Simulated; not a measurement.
Computed with an electronic-structure code on PBE0-D4/def2-TZVP structures; ΔE is electronic, products minus reactants. CCSD(T)/CBS adds triple-zeta CCSD(T) − MP2 to the extrapolated MP2 energy (def2 sets, frozen cores). This one scheme is used for every species. DFT in def2-TZVPP. HSE06 is defined as in plane-wave codes. For Br outer-core shells are correlated without core-valence functions, which leaves a few kJ/mol of doubt a bond. Scalar relativity is left out up to krypton. One conformer a species, not always the lowest.

Reaction (ligand exchange at the Si–O bond): `CO[Si]N` + HBr → `N[Si]Br` + CH₃OH

(1) Is it downhill or uphill in electronic energy at CCSD(T)/CBS, and by how much? (Best estimate.)

(2) What do these levels give: LDA (SPW92), r2SCAN0-D4, HSE06-D4, PBE, revPBE, r2SCAN, r2SCAN0, BHLYP, HF/def2-SVP, MP2/def2-SVP, CCSD(T)/def2-SVP, MP2/def2-TZVPP? (Best estimate.)

Largest T1 diagnostic among the species: 0.013.

## Answers

(1) The program gave: Nearly level: ΔE = -2.8 kJ/mol.

(2) Computed: LDA (SPW92) -0.1, r2SCAN0-D4 -5.3, HSE06-D4 -10.7, PBE -11.2, revPBE -14.8, r2SCAN -4.2, r2SCAN0 -5.8, BHLYP -0.9, HF/def2-SVP -5.3, MP2/def2-SVP -0.4, CCSD(T)/def2-SVP 1.0, MP2/def2-TZVPP 0.2 kJ/mol.

Leaving LDA and LC-ωPBE aside and taking each functional with its dispersion term where it has one, the values, not all of them listed here, spread over 16.4 kJ/mol, from HSE06-D4 to CAM-B3LYP-D4. LDA lies +11.1 kJ/mol from PBE without D4. At CCSD(T), def2-SVP lies +3.8 kJ/mol from the extrapolated value and def2-TZVPP +5.4 kJ/mol.

Wall times of runs on species here (2 to 9 atoms): CCSD(T)/def2-SVP single point (4 runs), 0.45 to 1.2 s each; CAM-B3LYP-D4/def2-TZVPP single point (4 runs), 0.53 to 1.5 s each; r2SCAN0-D4/def2-TZVPP single point (4 runs), 0.9 to 2.4 s each; PBE0-D4/def2-TZVP vibrational analysis (4 runs), 3.5 to 50 s each. They ran on 2 to 4 threads of various AMD EPYC and Arm Neoverse processors (where recorded). Some hosts were shared with other jobs. The program was a development build.
